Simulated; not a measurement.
All-electron atom: Rh I in [Kr] 4d(up 4, down 4) 5s(up 1, down 0) (spins set by hand, not the high-spin state). All-electron calculation, scalar-relativistic Kohn-Sham, PBEsol, spin-polarised, spherical densities, point nucleus. Program: a radial shooting solver on a logarithmic mesh with Libxc functionals.

Unscreened Slater integrals over Kohn-Sham orbitals (eV). They are taken over the spin-up orbitals.

| integral | value |
|---|---|
| F0(5s,5s) | 7.5750 |
| F0(5s,4d) | 9.2973 |
| G2(5s,4d) | 1.7806 |
| F0(5s,4p) | 9.7331 |
| G1(5s,4p) | 0.51306 |
| F0(5s,4s) | 9.8041 |
| G0(5s,4s) | 0.32705 |
| F0(4d,4d) | 15.568 |
| F2(4d,4d) | 7.4834 |
| F4(4d,4d) | 4.8059 |
| F0(4d,4p) | 18.272 |
| F2(4d,4p) | 8.6209 |
| G1(4d,4p) | 10.670 |
| G3(4d,4p) | 6.4578 |
| F0(4d,4s) | 18.848 |
| G2(4d,4s) | 7.6406 |
| F0(4p,4p) | 22.641 |
| F2(4p,4p) | 11.842 |
| F0(4p,4s) | 23.710 |
| G1(4p,4s) | 16.045 |
| F0(4s,4s) | 24.959 |

Derived for the open shells (J is the average intra-shell exchange parameter used in DFT+U). 4d: Racah B = F2/49 - 5 F4/441 = 0.09823 eV, C = 35 F4/441 = 0.3814 eV, C/B = 3.88, F4/F2 = 0.642, J = (F2 + F4)/14 = 0.8778 eV.

The calculation behind this took 0.27 s of wall time on one thread (processor not recorded).
